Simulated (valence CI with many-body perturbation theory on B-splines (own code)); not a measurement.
**Es⁸³⁺: what each term of the Hamiltonian does**

Calculated by configuration interaction combined with many-body perturbation theory (CI+MBPT): six valence electrons over a frozen Dirac-Fock core [Ne], radial functions for each j: 9 s, 9 p, 8 d, 6 f, 3 g, 1 h, with the one-electron correlation potential Σ1, the two-electron term Σ2, the three-electron term Σ3, Breit, model QED; selected CI, second order for the rest, scaled by the run's own slope (own B-spline code, finite nucleus).

The last digits are not significant, and no measured levels were compared; by estimate large intervals hold to a few tenths of a per cent, small ones and those within an open d or f shell to about a per cent. Among the levels kept, up to 1400 cm⁻¹ of a level comes from second order outside the variational space, and about a tenth of that is noise between levels of different J, which matters for small intervals.

Each rung adds one term. CI alone is the Dirac-Coulomb CI over the frozen core; QED comes last and gives the full result, which names the levels. Energies are above (3s^2 3p1/2^2 3p3/2^2) J=2 on the same rung, in Ry.

Levels are named by their leading jj configuration (3d3/2^4 stands for four electrons in 3d with j = 3/2), which in mixed levels can hold well under half, so a name can repeat and another be missing.

| Level | CI alone | + Σ1 | + Σ2 | + Σ3 | + Breit | Full |
| --- | --- | --- | --- | --- | --- | --- |
| (3s^2 3p1/2^2 3p3/2^2) J=0 | 2.03 | 2.03 | 2.03 | 2.03 | 2.14 | 2.14 |
| (3s^2 3p1/2^2 3p3/2 3d3/2) J=2 | 25.65 | 25.62 | 25.59 | 25.56 | 25.54 | 25.28 |
| (3s^2 3p1/2^2 3p3/2 3d3/2) J=3 | 26.70 | 26.67 | 26.64 | 26.61 | 26.49 | 26.23 |
| (3s^2 3p1/2^2 3p3/2 3d3/2) J=1 | 26.62 | 26.59 | 26.55 | 26.52 | 26.53 | 26.27 |
| (3s^2 3p1/2^2 3p3/2 3d3/2) J=0 | 26.52 | 26.50 | 26.47 | 26.44 | 26.56 | 26.30 |
| (3s^2 3p1/2^2 3p3/2 3d5/2) J=4 | 49.05 | 49.05 | 49.03 | 49.00 | 48.41 | 48.21 |
| (3s^2 3p1/2^2 3p3/2 3d5/2) J=2 | 49.98 | 49.98 | 49.93 | 49.90 | 49.40 | 49.20 |
| (3s^2 3p1/2^2 3p3/2 3d5/2) J=3 | 51.87 | 51.86 | 51.81 | 51.76 | 51.21 | 51.01 |
| (3s^2 3p1/2^2 3d3/2^2) J=2 | 52.41 | 52.36 | 52.29 | 52.23 | 52.19 | 51.68 |
| (3s^2 3p1/2^2 3p3/2 3d5/2) J=1 | 53.01 | 53.01 | 52.96 | 52.90 | 52.51 | 52.30 |
| (3s^2 3p1/2^2 3d3/2^2) J=0 | 55.00 | 54.94 | 54.89 | 54.82 | 54.98 | 54.47 |
| (3s^2 3p1/2^2 3d3/2 3d5/2) J=3 | 76.42 | 76.40 | 76.32 | 76.25 | 75.70 | 75.24 |
| (3s^2 3p1/2^2 3d3/2 3d5/2) J=2 | 77.55 | 77.52 | 77.45 | 77.37 | 76.86 | 76.40 |
| (3s^2 3p1/2^2 3d3/2 3d5/2) J=4 | 78.14 | 78.11 | 78.04 | 77.96 | 77.25 | 76.78 |
| (3s^2 3p1/2^2 3d3/2 3d5/2) J=1 | 78.03 | 78.00 | 77.92 | 77.85 | 77.51 | 77.05 |
| (3s^2 3p1/2^2 3d5/2^2) J=4 | 101.35 | 101.35 | 101.26 | 101.18 | 100.09 | 99.68 |
| (3s^2 3p1/2^2 3d5/2^2) J=2 | 102.27 | 102.27 | 102.19 | 102.10 | 101.17 | 100.76 |
| (3s^2 3p1/2^2 3d5/2^2) J=0 | 104.80 | 104.80 | 104.73 | 104.64 | 103.94 | 103.53 |
| (3s^2 3p1/2 3p3/2^3) J=1 | 111.03 | 111.07 | 111.11 | 111.10 | 109.94 | 109.96 |

How does the ionisation energy move along the ladder, and which term matters most?

CI alone 11951, + Σ1 11952, + Σ2 11953, + Σ3 11952, + Breit 11938, + QED 11935 eV. The largest step is Breit, -13 eV. NIST lists 11930 ± 190 eV (theoretical).

Cost: the run behind this took 12 min of wall time on one thread of Intel Xeon at 2.3 GHz. The host was shared with other jobs, which can slow a run.
